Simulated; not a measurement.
Calculated with an electronic-structure code (gas phase, PBE0-D4/def2-TZVP geometries, no zero-point term in ΔE). CBS: MP2 limit from def2 TZ/QZ plus the TZ coupled-cluster correction, frozen cores. Functionals use def2-TZVPP. Each species was taken in one conformer, which may not be the lowest.

`C=C[SiH](O)O[SiH2]O` + `O[SiH2]S[SiH2]Cl` → `C=C[SiH](O)S[SiH2]O` + `O[SiH2]O[SiH2]Cl`  (redistribution)

`C=C[SiH](O)O[SiH2]O`:

Z-matrix (Å, degrees):
```
Si
C 1 1.845
O 1 1.633 2 109.6
O 1 1.652 2 106.8 3 119.7
H 1 1.484 2 113.2 3 -120.2
C 2 1.330 1 122.8 3 5.2
H 2 1.089 1 118.8 3 -175.1
Si 3 1.638 1 138.2 2 95.2
H 4 0.959 1 116.6 2 155.4
H 6 1.086 2 122.3 1 179.9
H 6 1.086 2 121.5 1 -0.2
O 8 1.638 3 111.2 1 29.1
H 8 1.486 3 107.5 1 -93.0
H 8 1.477 3 109.3 1 146.2
H 12 0.961 8 116.2 3 -46.6
```

`O[SiH2]S[SiH2]Cl`:

Z-matrix (Å, degrees):
```
Si
S 1 2.145
O 1 1.638 2 112.0
H 1 1.483 2 103.8 3 122.9
H 1 1.478 2 111.1 3 -117.2
Si 2 2.121 1 97.5 3 47.5
H 3 0.959 1 118.5 2 44.2
Cl 6 2.059 2 111.6 1 -83.8
H 6 1.479 2 110.9 1 35.8
H 6 1.477 2 107.5 1 158.9
```

`C=C[SiH](O)S[SiH2]O`:

```xyz
15

C    -3.063   -0.158    0.109
C    -2.117   -1.009   -0.273
Si   -0.308   -0.754   -0.009
O     0.461   -1.067   -1.423
S     0.007    1.277    0.642
Si    2.121    1.130    0.763
O     2.789    0.707   -0.694
H    -2.827    0.782    0.600
H    -4.118   -0.358   -0.054
H    -2.419   -1.934   -0.765
H     0.234   -1.634    1.061
H     1.396   -0.832   -1.441
H     2.546    0.043    1.671
H     2.600    2.458    1.215
H     2.699    1.350   -1.402
```

`O[SiH2]O[SiH2]Cl`:

Z-matrix (Å, degrees):
```
Si
O 1 1.644
O 1 1.635 2 111.8
H 1 1.483 2 107.3 3 122.2
H 1 1.475 2 107.7 3 -116.5
Si 2 1.618 1 142.3 3 -35.3
H 3 0.959 1 118.0 2 68.5
Cl 6 2.064 2 109.5 1 -16.7
H 6 1.477 2 109.8 1 -134.3
H 6 1.477 2 110.8 1 101.2
```

| level | ΔE (kJ/mol) |
| --- | --- |
| B2PLYP | -1.1 |
| HF/def2-TZVPP | 3.1 |

What does CCSD(T)/CBS give? (Estimate.)

The calculation gave: -0.9 kJ/mol. The listed levels differ from it by -0.2, 4.0 kJ/mol.

Largest T1 diagnostic among the species: 0.012.

In def2-TZVPP, CCSD(T) changes the Hartree–Fock value by −4.2 kJ/mol (the triples alone add −1.1 kJ/mol) and MP2 changes it by −5.8 kJ/mol.

CCSD(T)/CBS has its own doubt, a few kJ/mol and more with outer-core shells, so smaller differences from it don't rank the levels.

Wall times of runs on species here (10 to 15 atoms): PBE0-D4/def2-TZVPP single point (4 runs), 3.5 to 7 s each on 2 to 4 threads, plus one NVIDIA H100 GPU for 2 of the runs; CCSD(T)/def2-TZVPP single point (4 runs), 8 s to 2.7 min each on 2 to 4 threads, plus one NVIDIA H100 GPU for 3 of the runs; PBE0-D4/def2-TZVP relaxation (4 runs), 54 to 87 s each on 2 to 4 threads, plus one NVIDIA H100 GPU for 3 of the runs; PBE0-D4/def2-TZVP vibrational analysis, 2.3 min on 4 threads. The processor was AMD EPYC 7R13 (where recorded). Some hosts and some GPUs were shared, so the times are rough. The program was a development build.
